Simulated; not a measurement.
Question: The plutonium ion Pu7+ is in [Rn] 5f1. Calculated with a radial shooting solver on a logarithmic mesh with Libxc functionals: scalar-relativistic Kohn-Sham, PBE, spin-polarised, spherical densities, finite nucleus; Fermi nuclear charge, rms radius of each element as measured or else 0.836 A^(1/3) + 0.57 fm. Open shells are filled with parallel spins first. One electron is removed from 6s, 5d, 6p, 5f in turn, with full relaxation. Which removal costs least, and what does each cost?

Answer: 5f 104.28 eV; 6p 111.73 eV; 6s 145.22 eV; 5d 216.74 eV. The 5f electron leaves first.

Run times: 5 timed runs behind this took 0.22 to 0.25 s of wall time each (median 0.23 s), on one thread (processor not recorded).
